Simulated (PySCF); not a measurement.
Ionisation energy of Po²⁺ by level of theory

Po²⁺ [Xe] 4f14 5d10 6s2 6p2 (3P) → Po³⁺ [Xe] 4f14 5d10 6s2 6p1 (2P), as a difference of total energies. Computed with PySCF 2.14 in def2-TZVPPD with the def2 core potential (60 electrons) (7s6p4d2f, 59 functions), with a scalar-relativistic core potential. Correlated levels: valence and next inner shell: nothing frozen outside the core potential. The calculations carry no spin-orbit coupling.

Problem. Order these methods by the ionisation energy they give, lowest first.
A. MP2 (valence and next inner shell)
B. CCSD(T) (valence and next inner shell)
C. UHF
D. SCS-MP2 (valence and next inner shell)

Solution. C (25.603 eV), D (25.964 eV), B (26.052 eV), A (26.093 eV).

Spin-orbit coupling is strong in these open shells (close to jj coupling). The scalar numbers leave it out and a first-order estimate fails, so it can dominate the gap to the real levels.

Errors of the correlated levels include the incompleteness of this basis.

For comparison: 27.3 ± 0.7 eV (semi-empirical (NIST evaluation); NIST Atomic Spectra Database, ionization energies).
